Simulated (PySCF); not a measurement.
## Correlation energy of Rn⁶⁸⁺ (radon, charge +68)

[Ar], closed-shell 1S. All numbers are calculated (PySCF 2.14, the spin-free X2C one-electron Hamiltonian (Gaussian nucleus), in an even-tempered Gaussian basis (17 s from 21 bohr⁻², ratio 2.5; 13 p from 28 bohr⁻², ratio 2.5; 4 d from 110 bohr⁻², ratio 2.7; 4 f from 170 bohr⁻², ratio 2.7)). Frozen: 1s2; 16 electrons correlated; the 20 highest virtual orbitals of each spin left out.

```tsv
level	correlation energy (mhartree)
CCSD	-740.41
(T)	-0.55
CCSD(T)	-740.96
```

Diagnostics: T1 = 0.00012, D1 = 0.0003, largest double amplitude 0.010.

Is a single reference adequate?

Yes, within this model without spin-orbit coupling: T1 lies below 0.03 and no double amplitude reaches 0.07.

At this charge the one-electron X2C treatment keeps the bare 1/r₁₂, with no two-electron picture change or Breit term. The effect here is smaller than on the frozen 1s shell; and a scalar Hamiltonian misses the large spin-orbit splitting of the p shells, which matters for ns² → np² pairs.
